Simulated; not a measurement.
Someone proposes this structure and relaxes it. VF5, start shape: pentagonal planar.

```xyz
6

V      0.0000     0.0000     0.0000
F      2.1973     0.0000     0.0000
F      0.6790     2.0898     0.0000
F     -1.7777     1.2916     0.0000
F     -1.7777    -1.2916     0.0000
F      0.6790    -2.0898     0.0000
```
Charge 0, spin multiplicity 1.

Task: Describe the outcome of relaxing it with B3LYP (VWN5)-D3(BJ)/def2-TZVP, restricted as run.

Result: After 5 energy evaluations the energy has fallen by 136.5 kcal/mol and the intended bonds are there, in a shape that is pentagonal planar. The end point (D5h): saddle of order 2, 272i, 272i cm⁻¹. The lowest imaginary mode moves mainly F4, F5, F6, F3. The symmetry of the start probably held the run here.
Pushed off the saddle, the structure relaxes by a further 124.7 kcal/mol and now the bonds are those of the previous point, in a shape that is trigonal bipyramidal (now against before: F–V 1.71/1.75 against 1.80 Å; sorted bond angles differing by up to 54°). The end point (D3h): minimum.

Final distances V1–F2 1.710 Å, V1–F3 1.747 Å, V1–F4 1.709 Å, V1–F5 1.709 Å, V1–F6 1.747 Å; angles at V1 90, 90, 90, 90, 90, 90, 120, 120, 120, 180°.

Bonds are judged by distance (1.2 times the sum of covalent radii, 1.32 for bridging hydrogen, 1.5 where pieces are held stiffly; atoms across a flat four-ring of two O, N, S or halogen bridges, and doubly bridged s-block atoms, are not joined).
